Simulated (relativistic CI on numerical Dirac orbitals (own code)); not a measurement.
Method of calculation: Dirac equation for one electron, model QED (radiative potential, 1s self-energy scaled to tabulated hydrogen-like ionisation energies) (own radial code, finite nucleus).

Configuration list: 1s, 2s, 2p, 3s, 3p, 3d, 4s, 4p, 4d, 4f, 5s, 5p, 5d, 5f, 5g, 6s, 6p, 6d. Levels of other configurations are missing.

Outline of the computed level scheme of Ra LXXXVIII. Lowest level of each configuration: 1s 2S_1/2 at 0 eV; 2p 2P°_1/2 at 88194 eV; 2s 2S_1/2 at 88250 eV; 3p 2P°_1/2 at 105699 eV; 3s 2S_1/2 at 105716 eV; 3d 2D_3/2 at 106796 eV; 4p 2P°_1/2 at 111662 eV; 4s 2S_1/2 at 111669 eV; 4d 2D_3/2 at 112120 eV.

Some strong electric-dipole decays among the lowest 14 levels: 2p 2P°_1/2 → 1s 2S_1/2 (3.9e+16 s⁻¹); 2p 2P°_3/2 → 1s 2S_1/2 (3.3e+16 s⁻¹); 3p 2P°_3/2 → 1s 2S_1/2 (9.5e+15 s⁻¹); 3p 2P°_1/2 → 1s 2S_1/2 (8.9e+15 s⁻¹); 4p 2P°_3/2 → 1s 2S_1/2 (3.9e+15 s⁻¹); 3d 2D_3/2 → 2p 2P°_1/2 (3.8e+15 s⁻¹); 3d 2D_5/2 → 2p 2P°_3/2 (3.8e+15 s⁻¹); 4p 2P°_1/2 → 1s 2S_1/2 (3.4e+15 s⁻¹).

A run of the calculation behind this took 1.1 s on one thread (processor not recorded).
